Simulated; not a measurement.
Reaction (ligand exchange at a Ge–C bond): `C=[CH][Ge]([F])([F])[F]` + CH₃OH → `C[O][Ge]([F])([F])[F]` + ethylene

Calculated with an electronic-structure code (gas phase, PBE0-D4/def2-TZVP geometries, no zero-point term in ΔE). CCSD(T)/CBS adds triple-zeta CCSD(T) − MP2 to the extrapolated MP2 energy (def2 sets, frozen cores). This one scheme is used for every species. Functionals use def2-TZVPP. HSE06 is defined as in plane-wave codes. For Ge outer-core shells are correlated without core-valence functions, which leaves a few kJ/mol of doubt a bond. Scalar relativity is left out up to krypton. One conformer a species, not always the lowest.

Q: Is it downhill or uphill in electronic energy at CCSD(T)/CBS, and by how much? (An estimate is asked.)

A: The calculation gave: Downhill: ΔE = -0.28 eV.

Q: What do these levels give: revPBE-D4, BHLYP-D4, ωB97X-V, B2PLYP, r2SCAN, HSE06, LC-ωPBE, HF/def2-SVP, HF/def2-TZVPP, SCS-MP2/def2-TZVPP, SCS-MP2/def2-QZVPP, MP2/CBS(def2)? (Estimate.)

A: the program gave: revPBE-D4 -0.22, BHLYP-D4 -0.33, ωB97X-V -0.31, B2PLYP -0.33, r2SCAN -0.31, HSE06 -0.24, LC-ωPBE -0.26, HF/def2-SVP -0.36, HF/def2-TZVPP -0.44, SCS-MP2/def2-TZVPP -0.37, SCS-MP2/def2-QZVPP -0.35, MP2/CBS(def2) -0.28 eV.

Largest T1 diagnostic among the species: 0.013.

Leaving LDA and LC-ωPBE aside and taking each functional with its dispersion term where it has one, the values, not all of them listed here, spread over 0.13 eV, from B97M-V to PBE-D4. From BLYP to BHLYP (50 % exact exchange), in def2-TZVPP and without D4, ΔE moves by −0.05 eV.

Wall-clock times of runs on species here (6 to 9 atoms): revPBE-D4/def2-TZVPP single point (4 runs), 0.45 to 6.5 s each on 2 to 4 threads; MP2/def2-QZVPP single point (2 runs), 20 s to 1.8 min each on 2 to 4 threads, plus one NVIDIA H100 GPU for one of the runs. They ran on AMD EPYC 7R13 or Intel Xeon Platinum 8488C (where recorded). Some hosts and some GPUs were shared, so the times are rough. The program was a development build.
